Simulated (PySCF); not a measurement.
A geometry optimisation, step by step.

Compound: C5H5F3.
Numbering: `[CH3:1][CH:2]=[C:3]=[CH:4][C:5]([F:6])([F:7])[F:8]` (hydrogens: H9, H10, H11 on C1; H12 on C2; H13 on C4)

Method: PySCF 2.14.0, PBE0-D3(BJ)/def2-SVP geometry optimisation, gas phase; density fitting, grid level 1; the optimiser is geomeTRIC in internal coordinates, started from a GFN2-xTB structure. The frame can shift and turn from step to step; on so coarse a grid that alone can change the energy by a few meV, and forces under 0.02 eV/Å are noise.

Step 0: E = -13391.9584 eV, largest atomic force 0.978 eV/Å
```
atom  x, y, z in Å  |  force x, y, z in eV/Å
C1     -2.263    0.116    0.829    0.376   0.181  -0.124
C2     -1.080    0.913    0.378   -0.773  -0.169   0.261
C3     -0.026    0.407   -0.175    0.283   0.029  -0.160
C4      1.043   -0.116   -0.699    0.713  -0.222   0.394
C5      2.194   -0.576    0.141    0.658  -0.365   0.625
F6      2.204   -0.042    1.370   -0.233  -0.029  -0.340
F7      2.196   -1.915    0.313   -0.157   0.321  -0.215
F8      3.378   -0.276   -0.421   -0.380   0.056  -0.115
H9     -2.124   -0.940    0.617   -0.023  -0.411  -0.046
H10    -3.160    0.469    0.324   -0.400   0.092  -0.152
H11    -2.404    0.249    1.901   -0.137   0.015   0.422
H12    -1.135    1.983    0.528    0.101   0.578   0.028
H13     1.174   -0.271   -1.759   -0.026  -0.076  -0.579
```

Step 1: E = -13392.0108 eV, largest atomic force 0.402 eV/Å
```
atom  x, y, z in Å  |  force x, y, z in eV/Å
C1     -2.298    0.112    0.865   -0.064  -0.050   0.020
C2     -1.104    0.880    0.399    0.028   0.128   0.000
C3     -0.028    0.369   -0.139    0.036   0.045   0.028
C4      1.058   -0.124   -0.677    0.032  -0.087  -0.081
C5      2.250   -0.573    0.114   -0.182   0.203  -0.296
F6      2.201   -0.173    1.380    0.074  -0.039   0.071
F7      2.363   -1.905    0.104    0.060  -0.053   0.062
F8      3.366   -0.081   -0.440    0.061  -0.040   0.126
H9     -2.182   -0.965    0.682   -0.014   0.003   0.009
H10    -3.208    0.461    0.350    0.009  -0.014   0.015
H11    -2.457    0.268    1.945   -0.007  -0.007  -0.018
H12    -1.125    1.974    0.523    0.008  -0.060   0.003
H13     1.161   -0.247   -1.763   -0.043  -0.028   0.063
```

Step 2: E = -13392.0140 eV, largest atomic force 0.105 eV/Å
```
atom  x, y, z in Å  |  force x, y, z in eV/Å
C1     -2.290    0.106    0.870   -0.011   0.004   0.021
C2     -1.098    0.886    0.405    0.005  -0.032  -0.017
C3     -0.028    0.374   -0.144   -0.016   0.079  -0.019
C4      1.050   -0.125   -0.694    0.066  -0.035   0.064
C5      2.241   -0.563    0.104    0.084   0.017  -0.052
F6      2.188   -0.164    1.370   -0.058   0.057   0.067
F7      2.363   -1.896    0.111   -0.021  -0.086  -0.046
F8      3.370   -0.078   -0.429   -0.029   0.024  -0.029
H9     -2.172   -0.968    0.678    0.005   0.002   0.001
H10    -3.203    0.456    0.363    0.003   0.000  -0.002
H11    -2.446    0.252    1.951   -0.002   0.000   0.003
H12    -1.119    1.977    0.536   -0.006  -0.012  -0.003
H13     1.142   -0.259   -1.778   -0.021  -0.017   0.012
```

Step 3: E = -13392.0150 eV, largest atomic force 0.046 eV/Å
```
atom  x, y, z in Å  |  force x, y, z in eV/Å
C1     -2.294    0.106    0.875    0.017   0.001   0.002
C2     -1.102    0.885    0.407   -0.008  -0.032  -0.006
C3     -0.028    0.376   -0.138    0.027   0.022   0.026
C4      1.050   -0.125   -0.685    0.009  -0.014  -0.013
C5      2.250   -0.562    0.097    0.028   0.015   0.029
F6      2.203   -0.169    1.368   -0.018   0.010   0.018
F7      2.375   -1.896    0.094   -0.001  -0.002  -0.028
F8      3.372   -0.068   -0.442   -0.046  -0.001  -0.008
H9     -2.175   -0.969    0.688    0.005  -0.003   0.002
H10    -3.206    0.452    0.362    0.001   0.001  -0.003
H11    -2.454    0.256    1.954    0.005   0.004   0.005
H12    -1.127    1.976    0.533   -0.006   0.013  -0.002
H13     1.134   -0.264   -1.769   -0.013  -0.017  -0.023
```

Step 4: E = -13392.0158 eV, largest atomic force 0.098 eV/Å
```
atom  x, y, z in Å  |  force x, y, z in eV/Å
C1     -2.285    0.100    0.887    0.014   0.005  -0.007
C2     -1.101    0.886    0.410   -0.009  -0.022   0.001
C3     -0.027    0.381   -0.138    0.011   0.006  -0.008
C4      1.046   -0.126   -0.692   -0.075   0.016  -0.008
C5      2.246   -0.557    0.089   -0.020  -0.005   0.021
F6      2.188   -0.171    1.363    0.045  -0.060  -0.063
F7      2.381   -1.891    0.070    0.030   0.075   0.028
F8      3.362   -0.047   -0.446    0.005  -0.014   0.039
H9     -2.157   -0.975    0.704    0.003  -0.004   0.005
H10    -3.200    0.437    0.374   -0.004  -0.003   0.002
H11    -2.443    0.255    1.966    0.005   0.004   0.005
H12    -1.133    1.977    0.531   -0.003   0.018   0.002
H13     1.120   -0.273   -1.775   -0.001  -0.016  -0.015
```

Step 5: E = -13392.0170 eV, largest atomic force 0.104 eV/Å
```
atom  x, y, z in Å  |  force x, y, z in eV/Å
C1     -2.278    0.094    0.903    0.002   0.003  -0.012
C2     -1.105    0.887    0.413   -0.007   0.005   0.009
C3     -0.031    0.385   -0.136    0.030  -0.018  -0.003
C4      1.038   -0.125   -0.694   -0.084   0.018  -0.033
C5      2.248   -0.549    0.075   -0.031  -0.037   0.064
F6      2.189   -0.188    1.356    0.034  -0.051  -0.084
F7      2.403   -1.881    0.032    0.011   0.082   0.022
F8      3.353   -0.015   -0.455    0.033   0.013   0.020
H9     -2.139   -0.982    0.731   -0.001  -0.004   0.008
H10    -3.198    0.415    0.390   -0.006  -0.008   0.008
H11    -2.433    0.258    1.981    0.004   0.002   0.003
H12    -1.148    1.979    0.524    0.003   0.009   0.003
H13     1.098   -0.281   -1.777    0.011  -0.016  -0.006
```

Step 6: E = -13392.0154 eV, largest atomic force 0.263 eV/Å
```
atom  x, y, z in Å  |  force x, y, z in eV/Å
C1     -2.237    0.054    1.017    0.004  -0.028  -0.053
C2     -1.126    0.871    0.433   -0.021   0.166   0.048
C3     -0.053    0.393   -0.138   -0.026  -0.149  -0.014
C4      0.989   -0.131   -0.732   -0.083   0.040  -0.082
C5      2.251   -0.496   -0.022   -0.064  -0.196   0.164
F6      2.177   -0.295    1.295   -0.013  -0.004  -0.115
F7      2.546   -1.790   -0.219   -0.030   0.075   0.026
F8      3.286    0.207   -0.484    0.179   0.116  -0.060
H9     -2.046   -1.021    0.904   -0.017  -0.003   0.018
H10    -3.190    0.296    0.517   -0.003  -0.011   0.026
H11    -2.362    0.280    2.087    0.000  -0.001  -0.003
H12    -1.221    1.964    0.494    0.029  -0.008   0.009
H13     0.983   -0.334   -1.810    0.045   0.004   0.035
```

Step 7: E = -13392.0194 eV, largest atomic force 0.111 eV/Å
```
atom  x, y, z in Å  |  force x, y, z in eV/Å
C1     -2.253    0.073    0.967   -0.016   0.008  -0.006
C2     -1.116    0.882    0.423    0.007   0.030   0.014
C3     -0.047    0.386   -0.142    0.016  -0.035  -0.021
C4      1.007   -0.132   -0.721   -0.008   0.018  -0.026
C5      2.247   -0.522    0.021   -0.045  -0.065   0.077
F6      2.170   -0.248    1.322   -0.005   0.002  -0.022
F7      2.484   -1.835   -0.102   -0.013   0.035  -0.021
F8      3.318    0.110   -0.468    0.041   0.034  -0.028
H9     -2.088   -1.003    0.825   -0.001   0.003   0.006
H10    -3.195    0.352    0.468   -0.002  -0.005   0.011
H11    -2.385    0.269    2.043   -0.001  -0.002   0.002
H12    -1.181    1.975    0.509    0.012  -0.017   0.001
H13     1.036   -0.312   -1.802    0.015  -0.005   0.012
```

Step 8: E = -13392.0200 eV, largest atomic force 0.046 eV/Å
```
atom  x, y, z in Å  |  force x, y, z in eV/Å
C1     -2.253    0.077    0.975    0.001  -0.004  -0.010
C2     -1.114    0.877    0.421    0.005   0.033   0.016
C3     -0.049    0.380   -0.150   -0.019  -0.032  -0.018
C4      1.007   -0.134   -0.729    0.008   0.013   0.004
C5      2.244   -0.523    0.018   -0.019  -0.034   0.024
F6      2.159   -0.261    1.320   -0.008   0.000  -0.014
F7      2.491   -1.833   -0.117   -0.012   0.002  -0.009
F8      3.315    0.120   -0.461    0.026   0.031  -0.013
H9     -2.094   -1.001    0.837   -0.002   0.000   0.004
H10    -3.198    0.358    0.482    0.001  -0.001   0.005
H11    -2.377    0.278    2.051    0.002   0.001  -0.001
H12    -1.174    1.971    0.506    0.010  -0.003   0.003
H13     1.040   -0.313   -1.810    0.007  -0.007   0.009
```

Step 9: E = -13392.0201 eV, largest atomic force 0.055 eV/Å
```
atom  x, y, z in Å  |  force x, y, z in eV/Å
C1     -2.242    0.084    0.997   -0.011   0.011   0.009
C2     -1.111    0.879    0.420    0.009  -0.026   0.010
C3     -0.057    0.371   -0.164   -0.010   0.023  -0.023
C4      0.996   -0.144   -0.745    0.020   0.002   0.021
C5      2.234   -0.527    0.003    0.005   0.034  -0.043
F6      2.131   -0.299    1.310    0.003  -0.004   0.015
F7      2.505   -1.827   -0.164    0.012  -0.029   0.005
F8      3.298    0.151   -0.449   -0.013  -0.016   0.014
H9     -2.086   -0.995    0.867    0.000   0.004  -0.004
H10    -3.196    0.361    0.519   -0.002   0.005  -0.004
H11    -2.346    0.294    2.073   -0.003   0.001   0.001
H12    -1.161    1.973    0.502    0.000   0.002   0.004
H13     1.032   -0.326   -1.825   -0.011  -0.005  -0.005
```

Step 10: E = -13392.0203 eV, largest atomic force 0.042 eV/Å
```
atom  x, y, z in Å  |  force x, y, z in eV/Å
C1     -2.247    0.092    0.995    0.009  -0.003   0.003
C2     -1.107    0.877    0.421    0.003  -0.004   0.005
C3     -0.056    0.367   -0.165   -0.017   0.007  -0.005
C4      0.998   -0.147   -0.746    0.011  -0.004   0.013
C5      2.235   -0.533    0.004    0.017   0.028  -0.027
F6      2.132   -0.301    1.310    0.000  -0.007   0.015
F7      2.504   -1.834   -0.160    0.006  -0.014  -0.001
F8      3.301    0.141   -0.449   -0.020  -0.021   0.009
H9     -2.101   -0.988    0.863   -0.001   0.001  -0.003
H10    -3.197    0.380    0.518    0.003   0.006  -0.005
H11    -2.350    0.301    2.072    0.000   0.002  -0.001
H12    -1.150    1.971    0.506   -0.001   0.009   0.001
H13     1.036   -0.329   -1.826   -0.008   0.000  -0.005
```

Step 11: E = -13392.0205 eV, largest atomic force 0.021 eV/Å
```
atom  x, y, z in Å  |  force x, y, z in eV/Å
C1     -2.248    0.103    0.995    0.011  -0.004   0.000
C2     -1.103    0.880    0.423   -0.001   0.002  -0.002
C3     -0.054    0.366   -0.164   -0.004   0.004   0.009
C4      0.998   -0.152   -0.745   -0.003  -0.006   0.004
C5      2.234   -0.543    0.003    0.017   0.009  -0.009
F6      2.134   -0.309    1.310   -0.001  -0.007   0.002
F7      2.497   -1.845   -0.159   -0.005  -0.003  -0.001
F8      3.302    0.125   -0.452   -0.014  -0.009   0.006
H9     -2.111   -0.978    0.860   -0.001   0.000  -0.002
H10    -3.196    0.399    0.516    0.003   0.004  -0.003
H11    -2.352    0.310    2.072    0.001   0.002  -0.001
H12    -1.138    1.975    0.510   -0.001   0.006   0.000
H13     1.034   -0.333   -1.826   -0.002   0.002  -0.002
```

**Question.** Summarise the path.

**Answer.** The energy falls by 0.0621 eV from step 0 to step 11; nine tenths of that is first reached at step 3. It rises by more than 0.2 meV at step 6. The largest force goes from 0.978 to 0.021 eV/Å. Among the bonds C2–H12 changes most (a near tie, within 0.001 Å, with another), from 1.082 to 1.099 Å; the atoms move by 0.195 Å rms after alignment.

What follows is the cost of the whole optimisation. Hardware: Arm Neoverse V1, one thread, no GPU, on a shared host. Cost: 77 s wall, 0.67 GiB resident at most.
